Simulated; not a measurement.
The numbers below are computed, except where a source is named.
Bk3+, configuration [Rn] 5f7 7s1 (not the ground configuration).

Code: a radial shooting solver on a logarithmic mesh with Libxc functionals. Model: Dirac Kohn-Sham, PBE, spin-unpolarised, spherical densities, point nucleus; open shells fill j = l - 1/2 first.

Energy parts (Ry):
| part | energy |
|---|---|
| total | -64454.7060 |
| kinetic | 81750.0194 |
| electron-nucleus | -168749.1062 |
| Hartree | 23600.1734 |
| exchange-correlation | -1055.7926 |

Orbitals (lengths in bohr, moments of r in powers of bohr; r(max) is where P^2 peaks):
| orbital | occ. | eigenvalue (Ry) | r(max) |
|---|---|---|---|
| 1s1/2 | 2 | -9705.170 | 0.007332 |
| 2s1/2 | 2 | -1851.858 | 0.04463 |
| 2p1/2 | 2 | -1787.864 | 0.03137 |
| 2p3/2 | 4 | -1420.192 | 0.04098 |
| 3s1/2 | 2 | -477.2122 | 0.1264 |
| 3p1/2 | 2 | -448.2899 | 0.1167 |
| 3p3/2 | 4 | -362.3832 | 0.1356 |
| 3d3/2 | 4 | -317.9041 | 0.1039 |
| 3d5/2 | 6 | -301.0518 | 0.1088 |
| 4s1/2 | 2 | -127.2174 | 0.2806 |
| 4p1/2 | 2 | -114.0169 | 0.2762 |
| 4p3/2 | 4 | -91.02225 | 0.3123 |
| 4d3/2 | 4 | -70.42552 | 0.2993 |
| 4d5/2 | 6 | -66.28486 | 0.3094 |
| 4f5/2 | 6 | -39.16132 | 0.2599 |
| 4f7/2 | 8 | -38.03466 | 0.2642 |
| 5s1/2 | 2 | -30.89506 | 0.5749 |
| 5p1/2 | 2 | -25.57509 | 0.5886 |
| 5p3/2 | 4 | -19.78208 | 0.6614 |
| 5d3/2 | 4 | -12.05033 | 0.7044 |
| 5d5/2 | 6 | -11.18403 | 0.7274 |
| 6s1/2 | 2 | -6.42714 | 1.201 |
| 6p1/2 | 2 | -4.80724 | 1.298 |
| 6p3/2 | 4 | -3.79752 | 1.488 |
| 5f5/2 | 6 | -2.82504 | 0.8760 |
| 5f7/2 | 1 | -2.70278 | 0.8927 |
| 7s1/2 | 1 | -1.87451 | 2.739 |

The highest occupied level is 7s1/2 at -25.504 eV. Summed over all electrons, <r^2> = 55.93 bohr^2, which gives a Langevin (diamagnetic) susceptibility term of -44.3 x 10^-6 cm^3/mol.

The run behind this took 0.24 s of wall time on one thread (processor not recorded).
